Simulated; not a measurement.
# Molecular dynamics of C₂H₆FSi, charge +1

input.yaml

```yaml
crystal:
  periodic: [false, false, false]
  atoms:
    - { symbol: C, position_ang: [0.242604, 1.541093, 0.061635] }
    - { symbol: C, position_ang: [-0.105684, 0.283052, -0.492403] }
    - { symbol: Si, position_ang: [-0.43206, -1.385675, 0.349997] }
    - { symbol: F, position_ang: [-0.431503, -0.926814, 1.974831] }
    - { symbol: H, position_ang: [1.214332, 1.567775, -0.545164] }
    - { symbol: H, position_ang: [0.3232, 1.627309, 1.143661] }
    - { symbol: H, position_ang: [-0.308321, 2.309591, -0.426294] }
    - { symbol: H, position_ang: [-0.323161, 0.25863, -1.528244] }
    - { symbol: H, position_ang: [0.60788, -2.375923, -0.004351] }
    - { symbol: H, position_ang: [-1.819575, -1.606413, -0.148754] }
total_charge: 1
magnetization:
  spin_polarized: true
basis:
  gaussian: { orbitals: "6-31G" }
hamiltonian:
  xc: pbe0
  dispersion: d4
md:
  timestep: 0.25
  n_steps: 166
  ensemble: nve
  temperature: 3000.0
  initial_velocities: maxwell_boltzmann
  seed: 26385
```

Run as:

```bash
$ dft run input.yaml --threads 1 --pin off --max-ram 2048MiB --backend cpu --events-out ev --progress --plain --runs-dir out
```

It goes on from the last frame of an earlier run, with new velocities.

Output, in part (step lines, the closing report, with atoms numbered from 0):

```
md step     0: t =     0.00 fs  T =  3000.0 K  F+E_penalty+E_count = -12746.45469703 eV  E_kin = 3.102240 eV  conserved = -12743.35245706 eV  (27 SCF iters)
[... lines left out ...]
Total energy: -12744.41845825 eV, -468.3487398636 hartree
Atom 0 at     0.262543     1.360574     0.340459 Å, force    -1.051845     2.693414    -2.367053 eV/Å
Atom 1 at    -0.107963     0.360037    -0.599965 Å, force    -2.953786    -1.134562    -4.093138 eV/Å
Atom 2 at    -0.498602    -1.519348     0.358800 Å, force     3.101063    -0.053582    -1.120150 eV/Å
Atom 3 at    -0.355069    -0.617811     1.739470 Å, force    -0.796948    -0.043912     2.407232 eV/Å
Atom 4 at     1.003526     2.105667    -0.086532 Å, force    -0.747246    -0.569880     0.597397 eV/Å
Atom 5 at     0.501066     0.722628     1.120879 Å, force     1.179778     0.173220     2.908328 eV/Å
Atom 6 at    -0.681304     2.066753     0.737129 Å, force     1.961618    -1.791369    -0.999075 eV/Å
Atom 7 at    -0.311805     0.484160    -1.849156 Å, force     1.124613    -0.009993     3.633712 eV/Å
Atom 8 at     1.118119    -2.038154     0.358689 Å, force    -2.312711     0.119744    -0.547843 eV/Å
Atom 9 at    -1.732285    -2.425972     0.359872 Å, force     0.495464     0.616921    -0.419410 eV/Å
Dipole moment:    -0.154526     0.275734    -0.924806 e Å
```

The steps, from the saved trajectory:

```csv
time (fs),T (K),potential energy less start (eV),conserved less start (meV/atom)
0.0,3000,0.000,0.00
1.2,2479,0.542,0.32
2.5,2010,1.028,0.39
3.8,1921,1.118,0.26
5.0,1750,1.295,0.30
6.2,1490,1.565,0.29
7.5,1124,1.943,0.33
8.8,859,2.218,0.45
10.0,1081,1.988,0.36
11.2,1448,1.606,0.10
12.5,1306,1.756,0.36
13.8,1393,1.666,0.37
15.0,1780,1.264,0.19
16.2,1825,1.218,0.27
17.5,1669,1.380,0.32
18.8,1543,1.510,0.38
20.0,1645,1.405,0.35
21.2,1920,1.120,0.27
22.5,2046,0.988,0.13
23.8,1722,1.326,0.39
25.0,1677,1.372,0.36
26.2,1876,1.165,0.22
27.5,1776,1.269,0.29
28.8,1549,1.505,0.39
30.0,1557,1.496,0.41
31.2,1824,1.219,0.24
32.5,1856,1.185,0.19
33.8,1518,1.536,0.31
35.0,1342,1.719,0.48
36.2,1786,1.257,0.17
37.5,1962,1.074,0.13
38.8,1515,1.539,0.30
40.0,994,2.079,0.47
41.2,970,2.104,0.45
```

All steps were run. The conserved energy stayed within 0.49 meV per atom of its start (net change 0.43 meV per atom), so the integration is sound. A run of 0.042 ps of so small a system gives no equilibrium averages. Limits of this set-up: no polarisation functions, the dipole of an ion depends on the origin.

The same pairs are bonded in the first frame and the last. Pairs count as bonded within 1.25 times the sum of covalent radii (0.12 Å more for H–H).

Last frame:

```xyz
10
Properties=species:S:1:pos:R:3
C 0.263 1.361 0.341
C -0.108 0.360 -0.600
Si -0.499 -1.519 0.359
F -0.355 -0.618 1.740
H 1.004 2.106 -0.086
H 0.501 0.723 1.121
H -0.681 2.067 0.737
H -0.312 0.484 -1.849
H 1.118 -2.038 0.359
H -1.732 -2.426 0.360
```

The run took 9.7 min on 1 thread of Arm Neoverse V1, with other jobs on the host, peak memory 0.15 GiB.
